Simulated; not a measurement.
Program: an electronic-structure code.

Input file:

```yaml
crystal:
  lattice:
    - [0.0, 5.43, 5.43]
    - [5.43, 0.0, 5.43]
    - [5.43, 5.43, 0.0]
  atoms:
    - { symbol: Si, position: [-0.03612958, -0.00809507, 0.00016053] }
    - { symbol: Si, position: [0.0988879, 0.13420378, 0.08970677] }
    - { symbol: Si, position: [0.04076097, -0.0284821, 0.47012474] }
    - { symbol: Si, position: [0.11657844, 0.10969769, 0.61719947] }
    - { symbol: Si, position: [-0.04736638, 0.50020086, -0.0124614] }
    - { symbol: Si, position: [0.09854715, 0.61493184, 0.10782433] }
    - { symbol: Si, position: [0.00059403, 0.49176072, 0.47705539] }
    - { symbol: Si, position: [0.16135533, 0.61445158, 0.57407168] }
    - { symbol: Si, position: [0.47888128, 0.01746167, 0.02651892] }
    - { symbol: Si, position: [0.59103123, 0.14027849, 0.16718929] }
    - { symbol: Si, position: [0.45585153, 0.05320011, 0.52276948] }
    - { symbol: Si, position: [0.64352203, 0.1406852, 0.65238855] }
    - { symbol: Si, position: [0.48122364, 0.5205848, -0.04145391] }
    - { symbol: Si, position: [0.57366151, 0.66043218, 0.08710411] }
    - { symbol: Si, position: [0.52915014, 0.51390145, 0.54972165] }
    - { symbol: Si, position: [0.64805843, 0.70262895, 0.5823303] }
    - { symbol: "N", position: [0.42602637, 0.57262969, 0.3656126], spin: 1.0 }
magnetization:
  spin_polarized: true
basis:
  ecutwfc: 420.0
kpoints:
  mp_grid: { grid: [2, 2, 2] }
hamiltonian:
  xc: pbe
  pseudopotentials: { kind: paw, paw: { folder: soft_1 } }
scf:
  occupations: { method: fermi_dirac, width: 0.05 }
  lower_state_search: "off"
  max_iter: 53
md:
  timestep: 1
  n_steps: 25
  ensemble: nvt_nose_hoover
  temperature: 840.0
  initial_velocities: zero
  seed: 644818
  nose_hoover: { tau: 100.0, chain_length: 1 }
  masses: [{ species: Si, mass: 0.0 }]
```

Run as:

```bash
$ dft run input.yaml --threads 1 --pin off --max-ram 3072MiB --backend cpu --events-out ev --progress --plain --runs-dir out
```

Task: What happens when this is run?

Result: The program refused the input.

```
Error: invalid value for `md.masses[].mass`: must be finite and > 0; got 0 u
```

Timing: the PBE dynamics run behind this (17 atoms in its input) lasted 0.02 s of wall time on one thread of Arm Neoverse V2. The host was shared with other jobs. The program was a development build.
